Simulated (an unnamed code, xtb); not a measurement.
System: HgO (charge 0, singlet). SMILES: [Hg]=[O]

Atoms: Hg1, O2. Bonds: Hg1-O2.

Optimised bond lengths (Å) and angles (degrees) at several levels: GFN-FF with xtb; GFN1-xTB with xtb; GFN2-xTB with xtb; HF/def2-TZVP with the unnamed code; PBE/def2-TZVP with the unnamed code; PBE0/def2-TZVP with the unnamed code; wB97X-V/def2-TZVP with the unnamed code.

```json
[
 {"coordinate": "Hg1-O2", "GFN-FF": "1.821", "GFN1-xTB": "1.841", "GFN2-xTB": "1.814", "HF/def2-TZVP": "2.017", "PBE/def2-TZVP": "1.899", "PBE0/def2-TZVP": "1.894", "wB97X-V/def2-TZVP": "1.893"}
]
```
